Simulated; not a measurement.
Results of a calculation; reference values are marked as such.
Species: Cu2.75+. Configuration: [Ar] 3d(up 4.25, down 4) (fractional occupations, a model configuration).

Code: a radial shooting solver on a logarithmic mesh with Libxc functionals. Model: scalar-relativistic Kohn-Sham, PBEsol, spin-polarised, spherical densities, finite nucleus; Fermi nuclear charge, rms radius 3.8823 fm.

Energy parts (eV):
| part | energy |
|---|---|
| total | -44936.754 |
| kinetic | 45603.003 |
| electron-nucleus | -107191.207 |
| Hartree | 18420.379 |
| exchange-correlation | -1768.929 |

Orbitals (lengths in bohr, moments of r in powers of bohr; <r^-3> diverges for s and p1/2; r(90%) holds 90 % of the orbital's charge):
orbital  occ.  eigenvalue (eV)  <1/r>     <r^2>  <r^-3>  r(90%)
1s up       1        -8883.908  29.14  0.003661       -  0.0932
1s down     1        -8883.908  29.14  0.003661       -  0.0932
2s up       1        -1102.989  6.322   0.06538       -   0.364
2s down     1        -1102.827  6.323   0.06537       -   0.364
2p up       3        -957.9007  6.206   0.05234   705.1   0.338
2p down     3        -957.7787  6.207   0.05233   705.2   0.338
3s up       1        -155.1130  2.010    0.5773       -    1.06
3s down     1        -154.8124  2.009    0.5776       -    1.06
3p up       3        -112.4472  1.863    0.6438   91.72    1.14
3p down     3        -112.1519  1.863    0.6443   91.63    1.14
3d up    4.25         -43.9267  1.513    0.9674   8.910    1.48
3d down     4         -43.6455  1.511    0.9719   8.888    1.49

The highest occupied level is 3d down at -43.645 eV. The spin density at the nucleus is -0.0887 e/bohr^3 (1s -0.0053, 2s -0.1923, 3s 0.1089). The density falls to 0.001 e/bohr^3 at r = 2.71 bohr. The electron density at the nucleus is 2.236e+04 e/bohr^3 (large components only). Spin moment in Bohr magnetons: 0.25. Summed over all electrons, <r^2> = 13.47 bohr^2, which gives a Langevin (diamagnetic) susceptibility term of -10.7 x 10^-6 cm^3/mol.

Time and hardware: the run behind this took 0.18 s of wall time on one thread (processor not recorded).
